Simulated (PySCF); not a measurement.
One molecule, one basis, several functionals.

Species: CH7BClPSi.
SMILES: `BC[Si@H](P)Cl`

Torsions of this conformer, `[BH2:1][CH2:2][Si@H:3]([PH2:4])[Cl:5]`: B1–C2–Si3–P4 -62°, H–P4–Si3–C2 173°, H–P4–Si3–C2 79°.

PySCF, pcSseg-2 basis, density fitting, gas phase, PBE0-D3(BJ)/def2-SVP geometry. One functional is left out:

```
functional  exact exchange (%)  HOMO energy (eV)  LUMO energy (eV)  dipole moment (D)
     B97-D                   0             -6.71             -2.61              0.957
      BLYP                   0             -6.60             -2.65              0.876
      BP86                   0             -6.85             -2.88              0.915
       LDA                   0             -6.85             -3.12              0.943
      OPBE                   0             -6.75             -2.61              0.956
       PBE                   0             -6.75             -2.82              0.895
     B3LYP                  20             -7.64             -2.07              1.047
     B97-2                  21             -7.63             -1.84              1.100
      PBE0                  25             -7.86             -1.87              1.097
 BHandHLYP                  50             -8.83             -0.85              1.242
```

Predict the row of mPW1PW91 (25 % exact exchange) by straight lines through the other rows, and check it.

```tsv
property	line	computed	computed − line	PBE0 (25 %), for comparison
HOMO energy (eV)	-7.81	-7.88	-0.07	-7.86
LUMO energy (eV)	-1.81	-1.86	-0.05	-1.87
dipole moment (D)	1.091	1.099	+0.008	1.097
```

Which of these properties follows the share of exact exchange most closely, and which least?

Most closely the HOMO energy, least the dipole moment; the correlations over the tabulated rows are HOMO energy -0.995, LUMO energy 0.972, dipole moment 0.969. The HOMO energy moves by -0.421 eV for every 10 %. Functionals with the same share still differ in their other parts: at 0 % BLYP and BP86 differ by 0.25 eV in it.

Run times: 11 timed runs behind this (inputs of 12 atoms) took 44 to 55 s of wall time each (median 45 s), on one thread of Arm Neoverse V1. Of these: B3LYP/pcSseg-2 NMR shielding, 44 s; LDA/pcSseg-2 NMR shielding, 44 s; mPW1PW91/pcSseg-2 NMR shielding, 45 s; BP86/pcSseg-2 NMR shielding, 52 s; PBE/pcSseg-2 NMR shielding, 54 s; OPBE/pcSseg-2 NMR shielding, 55 s. This isn't a like-for-like benchmark. The hosts were shared with other jobs.
